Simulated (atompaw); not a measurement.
# Si: PAW (atompaw) pseudisation with PBE, scalar-relativistic reference atom.

```
Element                 : silicon
Generator               : atompaw 4.2.0.5
Type                    : PAW
Functional              : PBE
Relativity              : scalar-relativistic
Frozen core             : [Ne]
Valence charge          : 4
Reference configuration : 3s2 3p2
Partial waves           : 3s (bound): rc 1.80 bohr; 3s channel at 1.5 Ry: rc 1.80 bohr; 3p (bound): rc 1.95 bohr; 3p channel at 0.8 Ry: rc 1.95 bohr
Local potential         : bessel scheme, radius 1.70 bohr
Core correction         : smooth core density matched at 1.80 bohr
Augmentation charge     : besselshape compensation charge, radius 1.85 bohr; PAW radius 1.95 bohr; waves and projectors: modrrkj vanderbiltortho
```

All-electron outer shells of the reference configuration (PBE, scalar-relativistic, ld1.x):

```
shell  level (eV)  outermost node (bohr)  outermost maximum (bohr)
   2s     -139.50                   0.15                      0.45
   2p      -95.56                      –                      0.39
   3s      -10.81                   0.72                      1.80
   3p       -4.08                   0.72                      2.17
```

(1) Estimate the cutoffs (Ry, on a coarse ladder) from which the occupation-weighted sum of valence levels, in a spherical-Bessel basis at the reference potential, stays within 10 and 1 mRy of its value at 400 Ry.

(2) What does a ghost test show?

(3) Is the overlap operator S = 1 + Σ q|β⟩⟨β| positive definite (Bessel basis up to 400 Ry)?

(4) Which valence shell sets the plane-wave cutoff?

Answers

(1) 8 Ry and 15 Ry.

(2) No extra level below or beside the all-electron valence levels (s, p, d, f tested).

(3) Barely: its lowest eigenvalue is 0.002 (p channel).

(4) 3s: its level needs 12 Ry to come within 1 mRy, against 8 Ry for 3p.

Timing: the atompaw run behind this needed 1.3 s of wall time on one thread (processor not recorded).
